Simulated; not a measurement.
Initial-state core-level shifts of the radon ion Rn+ when its valence configuration changes from [Hg] 6p5. All-electron calculation, scalar-relativistic Kohn-Sham, PBE, spin-unpolarised, spherical densities, finite nucleus; Fermi nuclear charge, rms radius 5.6915 fm. Program: a radial shooting solver on a logarithmic mesh with Libxc functionals. Shifts are changes of the shell-averaged eigenvalues in eV (positive: less bound); the change of the density at the nucleus, which sets a Mossbauer isomer shift, is in e/bohr^3, on a base of 4.094e+06.

valence,2s,3s,3d,4d,density at nucleus
[Xe] 4f13 5d10 6s2 6p6,-25.890,-28.256,-28.092,-22.438,+435.2
[Xe] 4f14 5d9 6s2 6p6,-7.533,-7.336,-7.380,-7.090,+125.7
[Xe] 4f13.5 5d10 6s2 6p5.5,-12.841,-14.018,-13.936,-11.164,+215.7
[Xe] 4f14 5d9.5 6s2 6p5.5,-3.754,-3.659,-3.680,-3.540,+62.5

Cost: 5 timed runs behind this took 0.14 s of wall time each, on one thread (processor not recorded).
